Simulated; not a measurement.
`C[S][Zn][F]` + HBr → `[F][Zn][Br]` + CH₃SH at 600 K and 1 bar (ligand exchange at a Zn–S bond).

Isolated molecules relaxed with PBE0-D4/def2-TZVP; ΔE leaves out vibrations. CCSD(T)/CBS is the MP2 limit (def2-TZVPP, def2-QZVPP) plus CCSD(T) − MP2 in def2-TZVPP, frozen cores. This one scheme is used for every species. For Br outer-core shells are correlated without core-valence functions, which leaves a few kJ/mol of doubt a bond. Scalar relativity is left out up to krypton. One conformer a species, not always the lowest.

```
      species  CCSD(T)/CBS energy (Eh)  H − E (kJ/mol)  S (J/(mol·K))
`C[S][Zn][F]`              -2315.86770           155.5          404.0
          HBr              -2573.91920            33.5          219.1
`[F][Zn][Br]`              -4451.58211            38.8          323.2
        CH₃SH               -438.22835           152.3          296.8
```

H − E and S are ideal-gas, rigid-rotor, harmonic terms from PBE0-D4/def2-TZVP, for one conformer and one mirror image of each species. 1 Eh = 2625.50 kJ/mol, R = 8.31446 J/(mol·K).

Question: By hand: ΔE, ΔH, ΔS and ΔG.

Answer: ΔE = (-4451.58211) + (-438.22835) − (-2315.86770) − (-2573.91920) = -0.02356 Eh = -61.9 kJ/mol. Δ(H − E) = 38.8 + 152.3 − 155.5 − 33.5 = 2.1, so ΔH = -59.8 kJ/mol. ΔS = 323.2 + 296.8 − 404.0 − 219.1 = -3.1 J/(mol·K). ΔG = -59.8 − 600 × (-3.1)/1000 = -57.9 kJ/mol.

Question: By hand: the equilibrium constant, and the temperature at which ΔG would vanish if ΔH and ΔS stayed fixed.

Answer: log₁₀ K = −ΔG/(RT ln 10) = 5.0. ΔG = 0 at ΔH/ΔS = 19290 K, far beyond where these terms or the molecules hold.

The number of gas molecules stays the same, so ΔS is small and ΔH decides. A doubt of 5 kJ/mol in ΔE shifts log₁₀ K by 0.4 here. Other conformers and mirror images would add mixing entropy, several J/(mol·K) or more a flexible species. These are equilibria of isolated gas molecules and say nothing of rates. Largest T1 diagnostic: 0.015 (customary marks: 0.02 for closed shells, 0.045 for open ones).

Wall-clock times of runs on species here (2 to 7 atoms): PBE0-D4/def2-TZVPP single point (4 runs), 0.35 to 2.2 s each; CCSD(T)/def2-TZVPP single point (2 runs), 0.89 to 1.4 s each; PBE0-D4/def2-TZVP relaxation (4 runs), 2.5 to 31 s each; CCSD(T)/def2-QZVPP single point (2 runs), 6.5 to 14 s each; PBE0-D4/def2-TZVP vibrational analysis (4 runs), 3.5 to 71 s each. They ran on 2 to 4 threads of various AMD EPYC, Arm Neoverse and Intel Xeon processors. The hosts were shared with other jobs. The program was a development build.
